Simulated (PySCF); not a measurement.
Geometry (Å), X unknown:
```csv
atom,x,y,z
C1,1.30,0.91,0.10
O2,1.03,-0.40,0.55
B3,0.01,-1.18,0.20
X4,-1.70,-0.69,-1.38
H5,1.46,1.55,0.97
H6,0.48,1.31,-0.51
H7,2.23,0.90,-0.50
H8,-0.01,-2.28,0.71
H9,-2.90,-1.17,-0.13
H10,-1.84,1.04,-0.89
```

Total charge 0, multiplicity 1, PBE0-D3(BJ)/def2-SVP geometry.

GIAO shieldings of the other atoms, PBE0, dyall-v2z on X and pcJ-1 elsewhere, two-component X2C with screened spin–orbit coupling, gas phase (PySCF).

| atoms | spin-free (ppm) | with spin–orbit (ppm) |
| --- | --- | --- |
| O2 | 84.7 | 88.7 |
| C1 | 121.2 | 114.6 |
| B3 | 31.5 | 31.2 |
| H5/H6/H7 | 27.21 | 27.35 |
| H8 | 24.14 | 20.84 |
| H9/H10 | 27.86 | 30.25 |

The difference holds spin–orbit coupling.

Task: What is X, and roughly what is its own shielding with spin–orbit coupling?

Result: X is bismuth (Bi); σ = 12530 ppm at X4. The compound is `CO[BH][BiH2]`, CH6BBiO.

Cost: of two timed runs behind this (PBE0/pcJ-1 Bi:dyall-v2z NMR shielding; inputs of 10 atoms), the shorter needed 99 s of wall time and the longer 5.9 min, on one thread of Arm Neoverse V2. The hosts were shared with other jobs, which can slow a run.
